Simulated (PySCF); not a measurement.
Static polarisabilities and like-pair C6 coefficients by linear response at CAM-B3LYP/def2-SVPD (PySCF, frozen core in the response, non-relativistic, gas phase), PBE0-D3(BJ)/def2-SVP geometries, one conformer each; atomic units unless stated. Spin–orbit coupling is left out although an atom past zinc is present.

| species | electrons | α |
| --- | --- | --- |
| `C[CH](C)[AlH-]1[Cl+][AlH2-][Cl+]1` | 88 | 115.5 |
| `C[C@@H](Cl)C(Cl)=[Se]` | 90 | 94.6 |
| `C=C(OC(C)=O)[Se]C` | 88 | 96.8 |
| `[CH2]([GeH2][B](O)O)[GeH3]` | 100 | 98.5 |

Question: Estimate each like-pair C6, largest first.

Answer: 
| species | C6 | ω̄ = 4·C6/(3α²) (eV) |
| --- | --- | --- |
| `C[CH](C)[AlH-]1[Cl+][AlH2-][Cl+]1` | 4943 | 13.5 |
| `C=C(OC(C)=O)[Se]C` | 3641 | 14.1 |
| `[CH2]([GeH2][B](O)O)[GeH3]` | 3460 | 12.9 |
| `C[C@@H](Cl)C(Cl)=[Se]` | 3208 | 13.0 |

The order departs from that of α, because the effective excitation energy in the last column differs. London's effective excitation energy ω̄ runs from 12.9 to 14.1 eV here.

Run times: 4 timed runs behind this (TDDFT CAM-B3LYP/def2-SVPD; inputs of 10 to 17 atoms) took 73 s to 7.6 min of wall time each, on one thread of Arm Neoverse V1 or Arm Neoverse V2 (where recorded). Some hosts were shared, so the times are rough.
